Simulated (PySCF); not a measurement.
The PySCF input:
```python
from pyscf import gto, scf, dft

mol = gto.Mole()
mol.atom = '''
    Cl   -1.449200    0.862500   -0.041200
    C    -0.002200   -0.155500    0.009000
    Cl    1.473300    0.819800   -0.055700
    H    -0.005700   -0.711500    0.945800
    H    -0.016200   -0.815300   -0.857800
'''
mol.basis = 'cc-pvtz'
mol.charge = 0
mol.spin = 2
mol.verbose = 4
mol.build()

mf = dft.UKS(mol)
mf.xc = 'camb3lyp'
mf = mf.density_fit(auxbasis='def2-universal-jkfit')
mf.kernel()
```

Task: What does this run give for the total energy, number of basis functions, <S^2>, Mulliken (on the basis functions themselves) charges in atom order, dipole moment?

Result: 
| Quantity | Result |
|---|---|
| total energy | -959.5113 Eh |
| number of basis functions | 126 |
| <S^2> | 2.007 |
| Mulliken (on the basis functions themselves) charges in atom order | Cl1 -0.05, C2 -0.13, Cl3 -0.05, H4 0.12, H5 0.12 |
| dipole moment | 1.29 D |

These values belong to a triplet (`mol.spin = 2`), an excited state of dichloromethane, whose ground state is a closed-shell singlet. The triplet on which the SCF converged isn't shown to be the lowest one.

Task: Roughly what does it cost on one core?

Result: roughly 12 core-seconds.
